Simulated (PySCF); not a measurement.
C2H6Al2F4O2, neutral, multiplicity 1. Atoms are numbered in the order given.

```xyz
16

Al     0.0000     0.0000     1.3799
Al     0.0000     0.0000    -1.3799
O     -0.3989    -1.1388     0.0000
C     -0.4220    -2.5723     0.0000
H      0.0985    -2.9447     0.8940
H     -1.4633    -2.9255     0.0000
H      0.0985    -2.9447    -0.8940
F      1.2874    -0.5975     2.2462
F     -1.2874     0.5975     2.2462
O      0.3989     1.1388     0.0000
C      0.4220     2.5723     0.0000
H     -0.0985     2.9447    -0.8940
H     -0.0985     2.9447     0.8940
H      1.4633     2.9255     0.0000
F      1.2874    -0.5975    -2.2462
F     -1.2874     0.5975    -2.2462
```

Geometry optimised at B3LYP-D3(BJ)/def2-SVP. The isomer is the one that the SMILES or the coordinates give; other isomers of the formula were not compared. The values are those of a single conformer.

Computed with IEF-PCM-B3LYP/def2-SVP (PySCF).

The values are the electrostatic part of the solvation free energy, E(continuum) − E(gas) at the gas-phase geometry, in a cavity of scaled van der Waals radii (PySCF's table); cavitation and dispersion terms are not included. A continuum can't describe solvent molecules that bind to the metal. In vacuum the orbital gap is 8.90 eV. The dipole moment in vacuum is 0.00 D.

Problem. Estimate the values in water (ε = 78.36), toluene (ε = 2.37), acetonitrile (ε = 35.69). (Estimate from the structure and the level; the computed values follow.)

Solution. 
| solvent | ε | ΔG(elec) (kcal/mol) | dipole (D) | gap (eV) |
|---|---|---|---|---|
| water | 78.36 | -13.2 | 0.00 | 8.64 |
| toluene | 2.37 | -6.5 | 0.00 | 8.76 |
| acetonitrile | 35.69 | -12.9 | 0.00 | 8.65 |
